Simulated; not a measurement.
CH3BF, SMILES `C[B-]F` (charge -1, multiplicity 3).

Z-matrix (Å, degrees):
```
C
H 1 1.0944
H 1 1.1086 2 106.59
H 1 1.1091 2 106.61 3 112.61
B 1 1.5944 2 110.36 3 -123.85
F 5 1.4043 1 120.66 2 -179.67
```
Charge -1, spin multiplicity 3.

Problem. Give the natural occupations of the active orbitals, the CASSCF energy and the corrected energy for frozen-core SC-NEVPT2@CASSCF(6e,6o)/aug-cc-pVTZ // B3LYP-D3(BJ)/def2-TZVPD.

Solution. 
```yaml
natural_occupations: 1.98, 1.98, 1.00, 1.00, 0.02, 0.02
CASSCF energy: -163.7998 Ha
corrected_energy: -164.2760 Ha
```
